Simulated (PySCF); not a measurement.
Isomers of C5H13NSi2.

All values: PBE0/pcSseg-1 (PySCF) at GFN2-xTB geometries, gas phase, one conformer each.

Task: Rank by the highest Hirshfeld charge on any atom, highest value first.
A. `[CH2:1]=[CH:2]/[CH:3]=[CH:4]\[CH2:5][N:6]([SiH3:7])[SiH3:8]` with C1–C2–C3–C4 179°, C3–C4–C5–N6 104°, C4–C5–N6–Si7 79°
B. `[SiH3:1][SiH2:2][C:3]1=[CH:4][CH2:5][CH2:6][NH:7][CH2:8]1` with Si1–Si2–C3–C4 108°, C3–C4–C5–C6 13°, C4–C5–C6–N7 -44°, C5–C6–N7–C8 62°, C6–N7–C8–C3 -47°
C. `[CH2:1]=[C:2]1[SiH2:3][SiH2:4][N:5]1[CH:6]([CH3:7])[CH3:8]` with Si4–N5–C6–C7 90°
D. `[NH2:1][CH2:2][C:3]1=[C:4]([CH2:5][SiH3:6])[CH2:7][SiH2:8]1` with H–N1–C2–C3 180° and 61°, N1–C2–C3–C4 -147°, C3–C4–C5–Si6 87°
E. `[CH3:1][CH2:2][CH2:3][CH2:4][SiH2:5][SiH2:6][C:7]#[N:8]` with C1–C2–C3–C4 180°, C2–C3–C4–Si5 178°, C3–C4–Si5–Si6 64°, C4–Si5–Si6–C7 86°
F. `[CH3:1][C:2]#[C:3][Si@H:4]([CH2:5][CH3:6])[NH:7][SiH3:8]` with C3–Si4–C5–C6 56°, C3–Si4–N7–Si8 -62°

Result: F (+0.402 e), A (+0.342 e), D (+0.329 e), E (+0.289 e), C (+0.279 e), B (+0.237 e).

Task: Rank by the highest IAO charge on any atom, highest value first.
A. `[CH2:1]=[C:2]1[SiH2:3][SiH2:4][N:5]1[CH:6]([CH3:7])[CH3:8]` with Si4–N5–C6–C7 90°
B. `[CH3:1][NH:2][C@H:3]1[SiH2:4][CH:5]=[CH:6][CH2:7][SiH2:8]1` with C1–N2–C3–Si4 64°, N2–C3–Si4–C5 147°, C3–Si4–C5–C6 5°, C5–C6–C7–Si8 -38°, C6–C7–Si8–C3 59°
C. `[SiH3:1][SiH2:2][C:3]1=[CH:4][CH2:5][CH2:6][NH:7][CH2:8]1` with Si1–Si2–C3–C4 108°, C3–C4–C5–C6 13°, C4–C5–C6–N7 -44°, C5–C6–N7–C8 62°, C6–N7–C8–C3 -47°
D. `[CH3:1][CH2:2][CH2:3][CH2:4][SiH2:5][SiH2:6][C:7]#[N:8]` with C1–C2–C3–C4 180°, C2–C3–C4–Si5 178°, C3–C4–Si5–Si6 64°, C4–Si5–Si6–C7 86°
E. `[CH3:1]/[CH:2]=[C:3]1\[CH2:4][C@@H:5]1[N:6]([SiH3:7])[SiH3:8]` with C4–C5–N6–Si7 -80°
F. `[CH3:1][C:2]#[C:3][Si@H:4]([CH2:5][CH3:6])[NH:7][SiH3:8]` with C3–Si4–C5–C6 56°, C3–Si4–N7–Si8 -62°

Result: F (+1.037 e), B (+0.765 e), E (+0.744 e), A (+0.572 e), D (+0.470 e), C (+0.448 e).

Task: Rank by the lowest Hirshfeld charge on any atom, highest value first.
A. `[CH3:1]/[CH:2]=[C:3]1\[CH2:4][C@@H:5]1[N:6]([SiH3:7])[SiH3:8]` with C4–C5–N6–Si7 -80°
B. `[CH3:1][CH2:2][C:3]1=[CH:4][C@H:5]1[N:6]([SiH3:7])[SiH3:8]` with C1–C2–C3–C4 -8°, C4–C5–N6–Si7 18°
C. `[CH3:1][C:2]#[C:3][Si@H:4]([CH2:5][CH3:6])[NH:7][SiH3:8]` with C3–Si4–C5–C6 56°, C3–Si4–N7–Si8 -62°
D. `[CH3:1][CH2:2][CH2:3][CH2:4][SiH2:5][SiH2:6][C:7]#[N:8]` with C1–C2–C3–C4 180°, C2–C3–C4–Si5 178°, C3–C4–Si5–Si6 64°, C4–Si5–Si6–C7 86°
E. `[CH3:1][NH:2][C@H:3]1[SiH2:4][CH:5]=[CH:6][CH2:7][SiH2:8]1` with C1–N2–C3–Si4 64°, N2–C3–Si4–C5 147°, C3–Si4–C5–C6 5°, C5–C6–C7–Si8 -38°, C6–C7–Si8–C3 59°
F. `[NH2:1][CH2:2][C:3]1=[C:4]([CH2:5][SiH3:6])[CH2:7][SiH2:8]1` with H–N1–C2–C3 180° and 61°, N1–C2–C3–C4 -147°, C3–C4–C5–Si6 87°

Result: E (-0.168 e), D (-0.207 e), F (-0.240 e), A (-0.258 e), B (-0.269 e), C (-0.332 e).

All values together:

```json
{"SMILES": "[SiH3][SiH2]C1=CCCNC1", "μ (D)": "1.40", "HOMO (eV)": "-6.36", "LUMO (eV)": "-0.21", "lowest IAO charge (e)": "-0.410 (N)", "highest IAO charge (e)": "+0.448 (Si)", "lowest Hirshfeld charge (e)": "-0.172 (N)", "highest Hirshfeld charge (e)": "+0.237 (Si)"}
{"SMILES": "CCCC[SiH2][SiH2]C#N", "μ (D)": "4.36", "HOMO (eV)": "-8.60", "LUMO (eV)": "-0.70", "lowest IAO charge (e)": "-0.516 (C)", "highest IAO charge (e)": "+0.470 (Si)", "lowest Hirshfeld charge (e)": "-0.207 (N)", "highest Hirshfeld charge (e)": "+0.289 (Si)"}
{"SMILES": "C=CN1[C@@H](C)C[Si@@H]1[SiH3]", "μ (D)": "1.67", "HOMO (eV)": "-5.65", "LUMO (eV)": "-0.75", "lowest IAO charge (e)": "-0.531 (C)", "highest IAO charge (e)": "+0.721 (Si)", "lowest Hirshfeld charge (e)": "-0.168 (C)", "highest Hirshfeld charge (e)": "+0.323 (Si)"}
{"SMILES": "C=C/C=C\\CN([SiH3])[SiH3]", "μ (D)": "0.50", "HOMO (eV)": "-6.62", "LUMO (eV)": "-0.93", "lowest IAO charge (e)": "-0.765 (N)", "highest IAO charge (e)": "+0.731 (Si)", "lowest Hirshfeld charge (e)": "-0.258 (N)", "highest Hirshfeld charge (e)": "+0.342 (Si)"}
{"SMILES": "C=CN1[SiH2][SiH2]C[C@H]1C", "μ (D)": "1.12", "HOMO (eV)": "-5.89", "LUMO (eV)": "-0.12", "lowest IAO charge (e)": "-0.525 (C)", "highest IAO charge (e)": "+0.572 (Si)", "lowest Hirshfeld charge (e)": "-0.162 (C)", "highest Hirshfeld charge (e)": "+0.277 (Si)"}
{"SMILES": "NCC1=C(C[SiH3])C[SiH2]1", "μ (D)": "1.64", "HOMO (eV)": "-6.57", "LUMO (eV)": "0.08", "lowest IAO charge (e)": "-0.573 (N)", "highest IAO charge (e)": "+0.738 (Si)", "lowest Hirshfeld charge (e)": "-0.240 (N)", "highest Hirshfeld charge (e)": "+0.329 (Si)"}
{"SMILES": "CN[C@H]1[SiH2]C=CC[SiH2]1", "μ (D)": "0.53", "HOMO (eV)": "-6.03", "LUMO (eV)": "-0.20", "lowest IAO charge (e)": "-0.560 (C)", "highest IAO charge (e)": "+0.765 (Si)", "lowest Hirshfeld charge (e)": "-0.168 (N)", "highest Hirshfeld charge (e)": "+0.333 (Si)"}
{"SMILES": "C/C=C1\\C[C@@H]1N([SiH3])[SiH3]", "μ (D)": "1.07", "HOMO (eV)": "-6.69", "LUMO (eV)": "-0.10", "lowest IAO charge (e)": "-0.764 (N)", "highest IAO charge (e)": "+0.744 (Si)", "lowest Hirshfeld charge (e)": "-0.258 (N)", "highest Hirshfeld charge (e)": "+0.345 (Si)"}
{"SMILES": "C=C1[SiH2][SiH2]N1C(C)C", "μ (D)": "1.01", "HOMO (eV)": "-5.83", "LUMO (eV)": "-0.13", "lowest IAO charge (e)": "-0.437 (N)", "highest IAO charge (e)": "+0.572 (Si)", "lowest Hirshfeld charge (e)": "-0.166 (C)", "highest Hirshfeld charge (e)": "+0.279 (Si)"}
{"SMILES": "CCC1=C[C@H]1N([SiH3])[SiH3]", "μ (D)": "1.53", "HOMO (eV)": "-6.32", "LUMO (eV)": "0.12", "lowest IAO charge (e)": "-0.781 (N)", "highest IAO charge (e)": "+0.740 (Si)", "lowest Hirshfeld charge (e)": "-0.269 (N)", "highest Hirshfeld charge (e)": "+0.339 (Si)"}
{"SMILES": "C=C[C@@H]1C[C@@H]1N([SiH3])[SiH3]", "μ (D)": "0.67", "HOMO (eV)": "-6.45", "LUMO (eV)": "0.24", "lowest IAO charge (e)": "-0.766 (N)", "highest IAO charge (e)": "+0.743 (Si)", "lowest Hirshfeld charge (e)": "-0.255 (N)", "highest Hirshfeld charge (e)": "+0.344 (Si)"}
{"SMILES": "CC#C[Si@H](CC)N[SiH3]", "μ (D)": "1.66", "HOMO (eV)": "-7.21", "LUMO (eV)": "0.11", "lowest IAO charge (e)": "-0.939 (N)", "highest IAO charge (e)": "+1.037 (Si)", "lowest Hirshfeld charge (e)": "-0.332 (N)", "highest Hirshfeld charge (e)": "+0.402 (Si)"}
```

Conformers: `[SiH3:1][SiH2:2][C:3]1=[CH:4][CH2:5][CH2:6][NH:7][CH2:8]1` with Si1–Si2–C3–C4 108°, C3–C4–C5–C6 13°, C4–C5–C6–N7 -44°, C5–C6–N7–C8 62°, C6–N7–C8–C3 -47°; `[CH3:1][CH2:2][CH2:3][CH2:4][SiH2:5][SiH2:6][C:7]#[N:8]` with C1–C2–C3–C4 180°, C2–C3–C4–Si5 178°, C3–C4–Si5–Si6 64°, C4–Si5–Si6–C7 86°; `[CH2:1]=[CH:2][N:3]1[C@@H:4]([CH3:5])[CH2:6][Si@@H:7]1[SiH3:8]` with C1–C2–N3–C4 -177°; `[CH2:1]=[CH:2]/[CH:3]=[CH:4]\[CH2:5][N:6]([SiH3:7])[SiH3:8]` with C1–C2–C3–C4 179°, C3–C4–C5–N6 104°, C4–C5–N6–Si7 79°; `[CH2:1]=[CH:2][N:3]1[SiH2:4][SiH2:5][CH2:6][C@H:7]1[CH3:8]` with C1–C2–N3–Si4 -165°, C2–N3–Si4–Si5 -175°, N3–Si4–Si5–C6 7°, Si4–Si5–C6–C7 -28°, Si5–C6–C7–C8 -79°; `[NH2:1][CH2:2][C:3]1=[C:4]([CH2:5][SiH3:6])[CH2:7][SiH2:8]1` with H–N1–C2–C3 180° and 61°, N1–C2–C3–C4 -147°, C3–C4–C5–Si6 87°; `[CH3:1][NH:2][C@H:3]1[SiH2:4][CH:5]=[CH:6][CH2:7][SiH2:8]1` with C1–N2–C3–Si4 64°, N2–C3–Si4–C5 147°, C3–Si4–C5–C6 5°, C5–C6–C7–Si8 -38°, C6–C7–Si8–C3 59°; `[CH3:1]/[CH:2]=[C:3]1\[CH2:4][C@@H:5]1[N:6]([SiH3:7])[SiH3:8]` with C4–C5–N6–Si7 -80°; `[CH2:1]=[C:2]1[SiH2:3][SiH2:4][N:5]1[CH:6]([CH3:7])[CH3:8]` with Si4–N5–C6–C7 90°; `[CH3:1][CH2:2][C:3]1=[CH:4][C@H:5]1[N:6]([SiH3:7])[SiH3:8]` with C1–C2–C3–C4 -8°, C4–C5–N6–Si7 18°; `[CH2:1]=[CH:2][C@@H:3]1[CH2:4][C@@H:5]1[N:6]([SiH3:7])[SiH3:8]` with C1–C2–C3–C4 -146°, C4–C5–N6–Si7 -151°; `[CH3:1][C:2]#[C:3][Si@H:4]([CH2:5][CH3:6])[NH:7][SiH3:8]` with C3–Si4–C5–C6 56°, C3–Si4–N7–Si8 -62°.

Time and hardware: 12 timed runs behind this (PBE0/pcSseg-1 NMR shielding; inputs of 21 atoms) needed 40 s to 2.9 min of wall time each (median 79 s), on one thread of various Arm Neoverse and Intel Xeon processors (where recorded). Some hosts were shared with other jobs.
